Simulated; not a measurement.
Results of a calculation; reference values are marked as such.
All-electron atom: No2+ in [Rn] 5f11.5 6d1 7s1 7p0.5 (fractional occupations, a model configuration).

Level of theory: Dirac Kohn-Sham, PBEsol, spin-unpolarised, spherical densities, point nucleus; open shells fill j = l - 1/2 first (a radial shooting solver on a logarithmic mesh with Libxc functionals).

Energy parts (hartree):
part                       energy
total                 -36801.7887
kinetic                48518.0786
electron-nucleus      -98145.3180
Hartree                13399.5622
exchange-correlation    -574.1115

Orbitals (lengths in bohr, moments of r in powers of bohr; r(max) is where P^2 peaks):
| orbital | occ. | eigenvalue (hartree) | r(max) | <1/r> | small-component weight |
|---|---|---|---|---|---|
| 1s1/2 | 2 | -5511.845 | 0.006596 | 151.4 | 1.64e-01 |
| 2s1/2 | 2 | -1073.104 | 0.04102 | 39.21 | 3.95e-02 |
| 2p1/2 | 2 | -1037.328 | 0.02829 | 38.98 | 3.96e-02 |
| 2p3/2 | 4 | -798.5934 | 0.03865 | 25.71 | 3.18e-02 |
| 3s1/2 | 2 | -280.1814 | 0.1167 | 14.01 | 1.37e-02 |
| 3p1/2 | 2 | -264.0820 | 0.1074 | 13.87 | 1.37e-02 |
| 3p3/2 | 4 | -207.5933 | 0.1277 | 10.34 | 1.14e-02 |
| 3d3/2 | 4 | -183.4954 | 0.09731 | 10.24 | 1.13e-02 |
| 3d5/2 | 6 | -172.8433 | 0.1025 | 9.620 | 1.07e-02 |
| 4s1/2 | 2 | -76.24646 | 0.2587 | 5.997 | 5.18e-03 |
| 4p1/2 | 2 | -68.81470 | 0.2540 | 5.870 | 5.07e-03 |
| 4p3/2 | 4 | -53.33731 | 0.2921 | 4.661 | 4.18e-03 |
| 4d3/2 | 4 | -41.97380 | 0.2785 | 4.490 | 3.96e-03 |
| 4d5/2 | 6 | -39.26671 | 0.2889 | 4.270 | 3.76e-03 |
| 4f5/2 | 6 | -24.28957 | 0.2400 | 4.038 | 3.42e-03 |
| 4f7/2 | 8 | -23.52845 | 0.2444 | 3.956 | 3.34e-03 |
| 5s1/2 | 2 | -18.54925 | 0.5239 | 2.733 | 1.83e-03 |
| 5p1/2 | 2 | -15.45663 | 0.5339 | 2.614 | 1.72e-03 |
| 5p3/2 | 4 | -11.35952 | 0.6090 | 2.148 | 1.38e-03 |
| 5d3/2 | 4 | -6.92108 | 0.6413 | 1.933 | 1.16e-03 |
| 5d5/2 | 6 | -6.31730 | 0.6644 | 1.844 | 1.08e-03 |
| 6s1/2 | 2 | -3.39294 | 1.084 | 1.156 | 4.67e-04 |
| 6p1/2 | 2 | -2.43174 | 1.166 | 1.037 | 3.83e-04 |
| 6p3/2 | 4 | -1.73629 | 1.371 | 0.8394 | 2.69e-04 |
| 5f5/2 | 6 | -1.37609 | 0.7676 | 1.373 | 6.40e-04 |
| 5f7/2 | 5.5 | -1.27985 | 0.7832 | 1.335 | 6.10e-04 |
| 7s1/2 | 1 | -0.73927 | 2.593 | 0.4412 | 7.90e-05 |
| 6d3/2 | 1 | -0.72020 | 1.779 | 0.5872 | 1.30e-04 |
| 6d5/2 | 0 | -0.67111 | 1.875 | 0.5540 | 1.16e-04 |
| 7p1/2 | 0.5 | -0.53842 | 3.024 | 0.3728 | 5.72e-05 |
| 7p3/2 | 0 | -0.44764 | 3.536 | 0.3202 | 4.49e-05 |

The highest occupied level is 7p1/2 at -14.651 eV. The configuration is held as typed, so some empty levels lie below it. Summed over all electrons, <r^2> = 64.12 bohr^2, which gives a Langevin (diamagnetic) susceptibility term of -50.8 x 10^-6 cm^3/mol. The density falls to 0.001 e/bohr^3 at r = 4.35 bohr.

The calculation behind this took 0.27 s (wall time) on one thread (processor not recorded).
